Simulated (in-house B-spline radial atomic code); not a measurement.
Levels of two electrons outside the [Xe] 4f14 core along the 70-electron series, above the ground level 5d2 J2; labels give the leading configuration and J, and a prime marks the next level of the same label. Computed with a B-spline radial code for spherical atoms: configuration interaction with many-body perturbation theory for the core, Breit and QED.

```
  ion    Z  first ionisation energy (eV)  excitation of 5d2 J0 (eV)  core correlation Breit and QED part of 5d2 J0 (eV)  excitation of 5d2 J1 (eV)  core correlation Breit and QED part of 5d2 J1 (eV)  excitation of 5d2 J2'' (eV)  core correlation Breit and QED part of 5d2 J2'' (eV)  excitation of 5d2 J4 (eV)  core correlation Breit and QED part of 5d2 J4 (eV)
Pa21+   91                         519.4                      4.435                                          -0.0069779                     11.987                                           -0.056677                       21.638                                              0.072865                     11.975                                            -0.12729
 U22+   92                         558.1                     4.5785                                          -0.0061204                      12.92                                           -0.063708                       23.447                                              0.061581                     12.928                                            -0.14083
Np23+   93                         598.0                     4.7209                                          -0.0052626                     13.902                                           -0.070783                       25.356                                              0.049979                      13.93                                            -0.15411
Pu24+   94                         639.1                     4.8623                                          -0.0044301                     14.936                                           -0.077977                       27.368                                              0.037948                     14.983                                            -0.16721
Am25+   95                         681.4                     5.0028                                          -0.0036227                     16.024                                           -0.085247                       29.487                                              0.025554                     16.088                                            -0.18016
Cm26+   96                         724.9                     5.1423                                          -0.0028474                     17.167                                             -0.0926                       31.716                                               0.01279                     17.248                                              -0.193
Bk27+   97                         769.5                     5.2809                                          -0.0021229                     18.367                                            -0.10008                       34.061                                           -0.00040218                     18.464                                            -0.20577
Cf28+   98                         815.4                     5.4187                                          -0.0014564                     19.627                                            -0.10768                       36.524                                             -0.014013                     19.739                                            -0.21851
Es29+   99                         862.5                     5.5558                                         -0.00085289                     20.949                                             -0.1154                        39.11                                             -0.028054                     21.075                                            -0.23124
Fm30+  100                         910.7                     5.6922                                         -0.00031916                     22.333                                            -0.12325                       41.822                                             -0.042523                     22.473                                            -0.24398
Md31+  101                         960.2                     5.8279                                          0.00014123                     23.784                                            -0.13123                       44.665                                             -0.057428                     23.936                                            -0.25677
No32+  102                        1010.8                      5.963                                          0.00052259                     25.301                                            -0.13935                       47.643                                             -0.072761                     25.466                                             -0.2696
```

Time and hardware: 12 timed runs behind this took 55 s to 3.7 min of wall time each (median 88 s), on one thread of Arm Neoverse N1 (where recorded). Some hosts were shared with other jobs, which can slow a run.
